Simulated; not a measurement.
CH₃AlClFO, SMILES `O[CH2][Al]([F])[Cl]`. Total charge 0; spin multiplicity 1.

```xyz
8

O    -0.923    0.504   -1.309
C    -0.039    0.822   -0.241
Al    0.320   -0.709    0.928
F     0.855   -0.567    2.475
Cl    0.047   -2.629    0.147
H    -0.628   -0.304   -1.735
H     0.894    1.275   -0.609
H    -0.526    1.608    0.345
```

Task: List the harmonic frequencies (cm⁻¹, unscaled) at PBE0-D4/def2-TZVP. (An estimate is asked.)

Result: Computed: 57, 84, 189, 193, 251, 311, 464, 660, 671, 872, 1057, 1156, 1254, 1372, 1461, 2989, 3078, 3860.

Task: Is this a minimum?

Result: Yes, all 18 modes are real.

Task: Give the ideal-gas thermochemistry at 298.15 K and 1 bar (rigid rotor, harmonic oscillator; point group C1, symmetry number 1).

Result: Zero-point energy 119.5 kJ/mol; H(298) − E = 140.6 kJ/mol; entropy 358.0 J/(mol·K), of which translation 167.8, rotation 116.3, vibration 73.9; G(298) − E = 33.9 kJ/mol. Modes under 100 cm⁻¹ are hindered rotations or soft bends, so the harmonic entropy is rough.

Wall-clock times of runs on this molecule (8 atoms): PBE0-D4/def2-TZVP relaxation, 80 s; PBE0-D4/def2-TZVP vibrational analysis, 2.9 min. They ran on 2 threads of Arm Neoverse V1. The hosts were shared, so the times are rough. The program was a development build.
